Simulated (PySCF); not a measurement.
Compounds:

A. SMILES Cc1nn[nH]c1C
B. SMILES Cc1nncn1C
C. SMILES c1ccc([C@@H]2CC[SiH2]2)nc1

Spectrum 1. $^{1}$H NMR (500 MHz, computed): δ 7.65 (s, 1H), 3.63 (s, 3H), 2.51 (s, 3H). $^{13}$C{$^{1}$H} NMR (computed): δ 153.2 (C), 147.2 (CH), 31.1 (CH3), 12.6 (CH3).

Spectrum 2. $^{1}$H NMR (500 MHz, computed): δ 10.69 (br s, 1H), 2.54 (s, 3H), 2.44 (s, 3H). $^{13}$C{$^{1}$H} NMR (computed): δ 142.1 (C), 134.5 (C), 12.2 (CH3), 9.3 (CH3).

Spectrum 3. $^{1}$H NMR (500 MHz, computed): δ 8.93 (d, 1H), 7.70 (m, 1H), 7.08 (d, 1H), 7.07 (m, 1H), 5.05 (m, 1H), 4.85 (m, 1H), 3.27 (m, 1H), 3.17 (m, 1H), 2.77 (m, 1H), 1.59 (m, 1H), 1.48 (m, 1H). $^{13}$C{$^{1}$H} NMR (computed): δ 173.3 (C), 156.0 (CH), 142.0 (CH), 125.1 (CH), 123.7 (CH), 39.6 (CH), 31.5 (CH2), 6.1 (CH2).

- couplings computed with B3LYP/pcJ-1 (spin–dipole term left out of most H,H and C,H couplings)
- shielding tensors at PBE0/pcSseg-1 (GIAO)
- geometry: GFN2-xTB
- run in PySCF
- no relativistic terms, single conformer, in vacuum, fast rotation and ring inversion assumed for equivalent nuclei

Shifts are taken against calculated references (same method and geometry level): TMS for $^{1}$H (σ = 31.72 ppm) and $^{13}$C (σ = 186.93 ppm). Multiplet labels drop J under 1 Hz and among equivalent protons, and merge close values. Unscaled 3J(H,H) run several per cent high. Where no couplings were computed, multiplicities follow the n + 1 count of equivalent neighbours, and m marks all less simple cases (inequivalent or close neighbours, rings, F or P nearby). Shifts are as computed. Against solution values, carbons near 30 ppm lie about +3 ppm off and those near 130 ppm about +5 ppm. Of 1211 compounds with measured shifts, 218 miss one by over three times the rms of a fit or turn the order of signals round; such compounds aren't used in these exercises. OH and NH positions are gas-phase values without hydrogen bonding to other molecules.

**Question.** Which spectrum belongs to which compound?

**Answer.** 1–B, 2–A, 3–C.

- Spectrum 1 (B): 4 $^{13}$C signals; δC 31.1 is a methyl carbon bonded to N; δC 12.6 is a methyl carbon on an aromatic ring.
- Spectrum 2 (A): 4 $^{13}$C signals; δC 12.2 is a methyl carbon on an aromatic ring; δC 9.3 is a methyl carbon on an aromatic ring.
- Spectrum 3 (C): 8 $^{13}$C signals; δC 156.0 is an aromatic CH next to a ring nitrogen; δC 31.5 is an sp3 CH2 in a ring.

Wall time of the runs: PBE0/pcSseg-1 NMR shielding (3 runs, 14 to 21 atoms), 16 s to 1.9 min each; B3LYP/pcJ-1 indirect spin-spin coupling (2 runs, 14 atoms), 89 s to 2.2 min each. They ran on one thread of various Arm Neoverse processors (where recorded). The times give a sense of scale, and aren't a controlled comparison. Some hosts were shared with other jobs.
